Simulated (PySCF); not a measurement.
## Computed structure and properties of Bi(CH3)2F3

System: Bi(CH3)2F3 (singlet); start: displaced along the imaginary mode (C3h). Method: PySCF 2.14.0, RKS r2SCAN, Bi def2-SVP with ECP60, C def2-SVP, H def2-SVP, F def2-SVP; non-relativistic Hamiltonian with scalar-relativistic core potentials where named; density fitting; no spin-orbit coupling.

Input of the relaxation:

```python
mol = gto.M(atom='''
Bi     0.00000    -0.00000     0.00000
C      0.00000    -0.00000     2.22477
H     -1.05594     0.25000     2.51719
H      0.31146    -1.03947     2.51719
H      0.74448     0.78947     2.51719
C     -0.00000     0.00000    -2.22477
H     -1.05594     0.25000    -2.51719
H      0.74448     0.78947    -2.51719
H      0.31146    -1.03947    -2.51719
F      2.06422     0.01357    -0.00000
F     -1.04386     1.78089     0.00000
F     -1.02036    -1.79445     0.00000''',
    basis={'Bi': 'def2-SVP', 'C': 'def2-SVP', 'H': 'def2-SVP', 'F': 'def2-SVP'},
    ecp={'Bi': 'def2-SVP'},
    charge=0, spin=0)
mf = dft.RKS(mol, xc='R2SCAN')
mf.grids.atom_grid = (50, 194)
mf = mf.density_fit()  # fitting sets: Bi def2-universal-JKFIT, C def2-universal-JKFIT, H def2-universal-JKFIT, F def2-universal-JKFIT
mf.conv_tol = 1e-08; mf.max_cycle = 55
mf.kernel(dm0)  # dm0: converged density of the start geometry
# quasi-Newton relaxation in Cartesian coordinates to a largest gradient under 0.00045 Eh/bohr, steps kept in the point group
```

Run from Python with OMP_NUM_THREADS=2; the lines above give its settings. Where DIIS fails, smearing, a level shift and second-order steps follow.
It took 2.1 min on 2 threads of Arm Neoverse V2, with other jobs on the host, from the converged density of the start.

Course of the relaxation:

```json
{"step": "0", "energy above end (eV)": "0.1788", "largest force component within the symmetry (eV/Å)": "0.860"}
{"step": "1", "energy above end (eV)": "0.0997", "largest force component within the symmetry (eV/Å)": "0.035"}
{"step": "2", "energy above end (eV)": "0.0976", "largest force component within the symmetry (eV/Å)": "0.013"}
{"step": "3", "energy above end (eV)": "0.0898", "largest force component within the symmetry (eV/Å)": "0.308"}
{"step": "4", "energy above end (eV)": "0.0856", "largest force component within the symmetry (eV/Å)": "0.113"}
{"step": "5", "energy above end (eV)": "0.0745", "largest force component within the symmetry (eV/Å)": "0.079"}
{"step": "6", "energy above end (eV)": "0.0516", "largest force component within the symmetry (eV/Å)": "0.469"}
{"step": "7", "energy above end (eV)": "0.0445", "largest force component within the symmetry (eV/Å)": "0.154"}
{"step": "12", "energy above end (eV)": "0.0063", "largest force component within the symmetry (eV/Å)": "0.229"}
{"step": "13", "energy above end (eV)": "0.0019", "largest force component within the symmetry (eV/Å)": "0.014"}
{"step": "14", "energy above end (eV)": "0.0006", "largest force component within the symmetry (eV/Å)": "0.014"}
{"step": "15", "energy above end (eV)": "0.0001", "largest force component within the symmetry (eV/Å)": "0.040"}
{"step": "16", "energy above end (eV)": "-0.0001", "largest force component within the symmetry (eV/Å)": "0.015"}
{"step": "17", "energy above end (eV)": "0.0000", "largest force component within the symmetry (eV/Å)": "0.007"}
```
(The steps between are left out.)

Relaxed geometry (D3h):

```xyz
12

Bi    0.0000    0.0000    0.0000
C     0.0000    0.0000    2.2314
H    -0.7737    0.7276    2.5016
H    -0.2432   -1.0338    2.5016
H     1.0169    0.3063    2.5016
C     0.0000    0.0000   -2.2314
H    -0.7737    0.7276   -2.5016
H     1.0169    0.3063   -2.5016
H    -0.2432   -1.0338   -2.5016
F     1.9882    0.5780    0.0000
F    -1.4946    1.4328    0.0000
F    -0.4936   -2.0108    0.0000
```

```tsv
contact	Å
Bi1–C2 (CH3)	2.231
Bi1–C6 (CH3)	2.231
Bi1–F10 (F)	2.070
Bi1–F11 (F)	2.070
Bi1–F12 (F)	2.070
```

On the finer grid (75, 302):

```yaml
HOMO: -7.66 eV
LUMO: -3.49 eV
Dipole_about_the_centre_of_mass: 0.00 D
Set_of_Mulliken_populations_of_Bi1_outside_the_core_potential: s 3.64, p 7.65, d 10.43
D3_BJ_dispersion_energy_not_in_the_energies: -0.071 eV
```

```csv
atom,Mulliken (e),Löwdin (e),spin (e)
Bi1,1.28,1.18,0.00
C2,-0.31,-0.16,0.00
H3,0.12,0.06,0.00
H4,0.12,0.06,0.00
H5,0.12,0.06,0.00
C6,-0.31,-0.16,0.00
H7,0.12,0.06,0.00
H8,0.12,0.06,0.00
H9,0.12,0.06,0.00
F10,-0.47,-0.40,0.00
F11,-0.47,-0.40,0.00
F12,-0.47,-0.40,0.00
```

No frequency check is given here. The steps kept the symmetry C3h of the start, so a lower state may lie off it.

Taking off one CH3 (charge -1, singlet; the rest: singlet) in vacuum, both parts rigid, costs 13.72 eV; the small basis without counterpoise inflates it. Most of it is the attraction of opposite charges; other ways to part are cheaper, and one spin state was tried for the rest.

Rigid scan of CH3 along the line from its metal, all other atoms held (where the atom bridges, its other bond changes as well):

distance to C2 (Å), energy (eV) and a bar:
```
     1.93      0.819 ##########
     2.03      0.310 ####
     2.13      0.066 #
     2.23      0.000 
     2.33      0.051 #
     2.43      0.178 ##
     2.63      0.553 ######
     2.93      1.194 ##############
     3.33      1.939 #######################
     3.83      2.585 ##############################
```

Taking off one F (charge -1, singlet; the rest: singlet) in vacuum, both parts rigid, costs 10.39 eV; the small basis without counterpoise inflates it. Most of it is the attraction of opposite charges; other ways to part are cheaper, and one spin state was tried for the rest.

Rigid scan of F along the line from its metal, all other atoms held (where the atom bridges, its other bond changes as well):

```csv
distance to F10 (Å),energy (eV)
1.77,1.443
1.87,0.541
1.97,0.115
2.07,0.000
2.17,0.075
2.27,0.271
2.47,0.823
2.77,1.719
3.17,2.716
3.67,3.577
```

One start shape was tried, so this needn't be the lowest isomer.
